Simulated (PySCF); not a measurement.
# What moves σ(N)?

GIAO PBE0/pcSseg-1 on GFN2-xTB geometries (PySCF 2.14, gas phase, non-relativistic):

| SMILES | IAO charge (e) of N | σ(N) (ppm) |
| --- | --- | --- |
| [O-][n+]1ccc(C(F)F)cc1 | 0.304 | -75.1 |
| C=CCc1cc[n+]([O-])cc1 | 0.293 | -67.4 |
| [O-][n+]1ccc(Cl)cc1 | 0.295 | -67.8 |
| O=COc1cc[n+]([O-])cc1 | 0.298 | -68.7 |
| CCOc1cc[n+]([O-])cc1 | 0.281 | -55.8 |
| Cc1cc[n+]([O-])cc1 | 0.292 | -66.6 |
| C=C(C)c1cc[n+]([O-])cc1 | 0.294 | -69.2 |
| CCc1cc[n+]([O-])cc1 | 0.293 | -66.9 |
| [O-][n+]1ccc(F)cc1 | 0.291 | -63.6 |
| [O-][n+]1ccc(C2CC2)cc1 | 0.290 | -65.3 |
| CC(C)c1cc[n+]([O-])cc1 | 0.293 | -67.3 |

Q: Fit σ(N) as a line in the IAO charge of N. How well does it hold?

A: σ = 169.0 − 804.1 x, with x in e; correlation -0.97, rms deviation 1.1 ppm, largest 1.9 ppm at `O=COc1cc[n+]([O-])cc1`. A charge says how many electrons sit at the atom, not how easily they circulate, so such a line holds only within like compounds.

Q: A further member, `CCCc1cc[n+]([O-])cc1`, has x = 0.292. What does the line predict, and what does the calculation give?

A: The line gives -65.8 ppm; the calculation -66.7 ppm, a difference of -0.9 ppm, within the usual scatter of the fit.

Cost: 12 timed runs behind this (PBE0/pcSseg-1 NMR shielding; inputs of 12 to 21 atoms) took 15 s to 1.7 min of wall time each (median 41 s), on one thread of various Arm Neoverse and Intel Xeon processors. The hosts were shared, so the times are rough.
